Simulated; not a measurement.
Program: an electronic-structure code. Geometries: PBE0-D4/def2-TZVP. ΔE: electronic, gas phase. CCSD(T)/CBS adds triple-zeta CCSD(T) − MP2 to the extrapolated MP2 energy (def2 sets, frozen cores). DFT in def2-TZVPP. HSE06 is defined as in plane-wave codes. Each species was taken in one conformer, which may not be the lowest.

Reaction (formal exchange of groups at a B–O bond): `FB(F)O[SiH3]` + `C1CC1` → `FB(F)C1CC1` + silanol

`FB(F)O[SiH3]`:

```xyz
8

F    -0.153   -2.263   -1.565
B    -0.028   -1.449   -0.535
F     0.169   -1.994    0.659
O    -0.100   -0.122   -0.705
Si    0.007    1.175    0.326
H     1.335    1.178    0.985
H    -0.161    2.384   -0.508
H    -1.068    1.091    1.344
```

`C1CC1`:

Cartesian coordinates in Å:
```
C 0.086 0.586 0.629
C 0.657 -0.154 -0.540
C -0.743 -0.432 -0.089
H 0.454 0.337 1.617
H -0.164 1.631 0.497
H 1.412 -0.905 -0.347
H 0.795 0.388 -1.467
H -1.557 -0.079 -0.710
H -0.940 -1.373 0.410
```

`FB(F)C1CC1`:

Cartesian coordinates in Å:
```
F 1.821 0.984 -0.848
B 0.612 1.397 -0.488
F 0.365 2.687 -0.649
C -0.427 0.423 0.077
C 0.056 -0.747 0.919
C -0.444 -1.004 -0.446
H -1.391 0.833 0.353
H 1.121 -0.826 1.098
H -0.569 -1.024 1.759
H -1.418 -1.461 -0.562
H 0.275 -1.262 -1.214
```

`O[SiH3]`:

Cartesian coordinates in Å:
```
O -0.365 1.013 -0.695
Si 0.058 -0.201 0.335
H -0.237 0.869 -1.633
H -0.716 -1.444 0.067
H -0.245 0.296 1.696
H 1.506 -0.533 0.229
```

Question: Is it downhill or uphill in electronic energy at CCSD(T)/CBS, and by how much? (Best estimate.)

Answer: the program gave: Uphill: ΔE = +101.2 kJ/mol.

Question: What do these levels give: BLYP-D4, r2SCAN-D4, ωB97X-V, B2PLYP, PBE, HSE06, BHLYP, CAM-B3LYP, CCSD(T)/def2-SVP, HF/def2-TZVPP, MP2/def2-TZVPP, CCSD/CBS(def2)? (An estimate is asked.)

Answer: The calculation gave: BLYP-D4 101.7, r2SCAN-D4 102.3, ωB97X-V 102.2, B2PLYP 106.1, PBE 95.3, HSE06 100.5, BHLYP 113.5, CAM-B3LYP 109.2, CCSD(T)/def2-SVP 120.1, HF/def2-TZVPP 123.6, MP2/def2-TZVPP 101.4, CCSD/CBS(def2) 104.4 kJ/mol.

Question: What do rigid-rotor, harmonic-oscillator terms from PBE0-D4/def2-TZVP frequencies (298.15 K, 1 bar) make of the CCSD(T)/CBS value? (An estimate is asked.)

Answer: The calculation gave: ΔZPE = -2.4 kJ/mol, ΔH = +99.2 kJ/mol, ΔS = 5 J/(mol·K), ΔG = +97.7 kJ/mol. Modes under 50 cm⁻¹ make the entropy rough.

Largest T1 diagnostic among the species: 0.012.

From PBE to PBE0 (25 % exact exchange), in def2-TZVPP and without D4, ΔE moves by +5.2 kJ/mol. Leaving LDA and LC-ωPBE aside and taking each functional with its dispersion term where it has one, the values, not all of them listed here, spread over 19.3 kJ/mol, from revPBE-D4 to BHLYP-D4. In def2-TZVPP, CCSD(T) changes the Hartree–Fock value by −20.1 kJ/mol (the triples alone add −3.2 kJ/mol) and MP2 changes it by −22.2 kJ/mol.

Wall-clock times of runs on species here (6 to 11 atoms): BLYP-D4/def2-TZVPP single point (4 runs), 0.9 to 2 s each; PBE-D4/def2-TZVPP single point (4 runs), 1.1 to 2.5 s each; PBE0-D4/def2-TZVPP single point (4 runs), 1 to 2.8 s each; r2SCAN-D4/def2-TZVPP single point (4 runs), 2 to 5 s each; PBE0-D4/def2-TZVP relaxation (4 runs), 6 to 98 s each; PBE0-D4/def2-TZVP vibrational analysis (4 runs), 22 s to 2.6 min each. They ran on 2 to 4 threads of Arm Neoverse V1 (where recorded). Some hosts were shared with other jobs. The program was a development build.
